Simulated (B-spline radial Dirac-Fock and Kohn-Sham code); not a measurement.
**3d3/2 emission of Rn**

System: the Rn atom, [Xe] 4f14 5d10 6s2 6p6.

The computed values come from an atomic code on a B-spline grid: a relativistic independent-particle model: LDA orbitals of the hole state, radiative multipoles to third order, Auger rates from the Coulomb interaction with a continuum orbital, Dirac-Fock energies.

```tsv
line	multipole	energy (eV)	width (meV)	share (%)
Mζ2 (M4-N2)	E1	2059.8	4.49	3.95
M4-N3	E1	2217.1	0.439	0.387
Mβ (M4-N6)	E1	2784.6	107	94.6
M4-O2	E1	2852.7	0.940	0.828
M4-O3	E1	2885.2	0.0915	0.0806
M4-P2	E1	3007.3	0.127	0.112
```

The listed lines hold 100.0 % of the radiative rate. The radiative width is 0.114 eV in the length form and 0.114 eV in the velocity form; the two differ because the transition energies are not eigenvalue differences of the potential that gave the orbitals.
